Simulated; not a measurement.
**Abstraction of H: C2H6OSi + CHBr2 → C2H5OSi + CH2Br2**

Species: C2H6OSi `C=C[SiH2]O`, singlet; CHBr2 `Br[CH]Br`, doublet; C2H5OSi `C=C[SiH2][O]`, doublet; CH2Br2 (dibromomethane) `BrCBr`, singlet. A radical takes H: the energy is the difference in strength between the O–H bond broken and the C–H bond made.

Shapes, held fixed at every level: PBE0-D4/def2-TZVP. Flexible molecules stand in one conformer, not always the lowest. Programs: an electronic-structure code. The zero-point and thermal change to 298 K, harmonic and unscaled (PBE0-D4/def2-TZVP), is +2.0 kJ/mol.

Q: Estimate ΔH(298 K) of this reaction.

A: The highest level, CCSD(T)/def2-TZVPP, gives ΔH(298 K) = +86.0 kJ/mol; the levels span +40.2 to +105.9. The column of differences is taken from that level and isn't an error. No measured value is set beside it here. Open shells run unrestricted. Relativity is left out for Br. Outer-core shells of Br are correlated, in sets that cover them unevenly.

```tsv
level	kind	ΔH(298 K) (kJ/mol)	less CCSD(T)/def2-TZVPP
MP2/def2-TZVPP	perturbation theory	+105.9	+19.9
HF/def2-SVP	Hartree–Fock	+40.2	-45.8
PBE0-D4/def2-TZVPP	global hybrid	+84.8	-1.2
r2SCAN0-D4/def2-TZVPP	global hybrid	+85.3	-0.7
wB97M-V/def2-TZVPP	range-separated hybrid	+81.5	-4.5
B2PLYP/def2-TZVPP	double hybrid	+87.3	+1.3
CCSD/def2-SVP	coupled cluster or CI	+78.6	-7.4
CCSD(T)/def2-TZVPP	coupled cluster or CI	+86.0	0.0
```

Time and hardware: 28 timed runs behind this (inputs of 4 to 10 atoms) needed 1.6 s to 4 min of wall time each (median 10 s), on 2 to 4 threads of Arm Neoverse V1 (where recorded). For example: PBE0-D4/def2-TZVPP single point (4 runs), 1.6 to 8.5 s each; CCSD(T)/def2-TZVPP single point (4 runs), 11 s to 3.3 min each. Each time covers all that its run computed. Some hosts were shared, and the program was a development build.
